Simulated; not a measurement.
Question: Species: Ra60+. Configuration: [Ar] 3d10 (the NIST ground configuration). Calculated with a radial shooting solver on a logarithmic mesh with Libxc functionals: scalar-relativistic Kohn-Sham, PBE, spin-unpolarised, spherical densities, point nucleus. Some entries of the table are withheld. Estimate them.

orbital  occ.  eigenvalue (hartree)  <r^2> (bohr^2)  r(max) (bohr)
1s          2             -3966.732       0.0002956       0.008770
2s          2                   (1)             (2)        0.05155
2p          6             -725.9269        0.003868        0.04355
3s          2             -300.0126         0.02731            (3)
3p          6                   (4)         0.02844         0.1454
3d         10             -240.8878             (5)         0.1180

Answer: 
(1) 2s eigenvalue (hartree): -836.7743
(2) 2s <r^2> (bohr^2): 0.004423
(3) 3s r(max) (bohr): 0.1442
(4) 3p eigenvalue (hartree): -268.5061
(5) 3d <r^2> (bohr^2): 0.02319

The calculation behind this took 0.09 s of wall time on one thread (processor not recorded).
